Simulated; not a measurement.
Species: Lr VIII. Configuration: [Rn] 5f10 (the NIST ground configuration). Method: Dirac Kohn-Sham, relativistic LDA (MacDonald-Vosko exchange, VWN5 correlation), spin-unpolarised, spherical densities, finite nucleus; open shells fill j = l - 1/2 first; Fermi nuclear charge, rms radius 5.95 fm (estimated from 0.836 A^(1/3) + 0.57 fm); computed with a radial shooting solver on a logarithmic mesh with Libxc functionals.

Normalised radial functions P(r) = r R(r) (large component), r in bohr:

```
   r/bohr * 6p1/2, o 5f5/2, + 6p3/2 (the largest magnitude, 1.17, reaches the edge; | marks zero, & curves that meet)
 0.000489                             &
0.0005648                             &
0.0006522                             &
0.0007532                             &
0.0008699                             &
 0.001005                             &*
  0.00116                             &*
  0.00134                             &*
 0.001547                             &*
 0.001787                             &*
 0.002064                             &*
 0.002384                             &*
 0.002753                             &*
 0.003179                             & *
 0.003672                             & *
  0.00424                             o+*
 0.004936                             o+*
 0.005701                             o+ *
 0.006584                             o+ *
 0.007604                             o +*
 0.008781                             o + *
  0.01014                             o + *
  0.01171                             o  +*
  0.01353                             o  + *
  0.01562                             o   +*
  0.01804                             o   +*
  0.02083                             o   +*
  0.02406                             o    &
  0.02779                             o   *+
  0.03209                             o  * +
  0.03706                             |o* +
   0.0428                             *o +
  0.04943                           * |&
  0.05709                         *  +| o
  0.06593                       *  +  |  o
  0.07614                      * +    |   o
  0.08794                      *+     |     o
   0.1016                       +*    |       o
   0.1173                        +  * |         o
   0.1355                          +  | *         o
   0.1564                             |+    *       o
   0.1807                             |    +   *     o
   0.2086                             |       + *    o
    0.241                             |       *+   o
   0.2783                             |  *   + o
   0.3214                         *   | +o
   0.3712                   *     +o  |
   0.4286               *  o+         |
    0.499           o    &            |
   0.5763      o          +    *      |
   0.6656   o                   +     | *
   0.7686  o                          | +         *
   0.8877    o                        |          +        *
    1.025       o                     |                  +     *
    1.184           o                 |                      + *
    1.367                o            |                     *+
    1.579                    o        |                *   +
    1.824                       o     |          *    +
    2.106                          o  |      *   +
    2.432                           o |  *  +
    2.809                            o|* +
    3.244                             &+
    3.747                             &
    4.327                             &
```

6p1/2: eigenvalue -139.23 eV, 4 radial nodes at r = 0.0428, 0.128, 0.295, 0.645 bohr, <r> = 1.20 bohr, 90 % of the charge inside 1.70 bohr. 5f5/2: eigenvalue -116.36 eV, 1 radial node at r = 0.346 bohr, <r> = 0.875 bohr, 90 % of the charge inside 1.33 bohr. 6p3/2: eigenvalue -115.32 eV, 4 radial nodes at r = 0.0542, 0.151, 0.339, 0.741 bohr, <r> = 1.39 bohr, 90 % of the charge inside 1.96 bohr.

Run time: the calculation behind this needed 0.17 s (wall time) on one thread (processor not recorded).
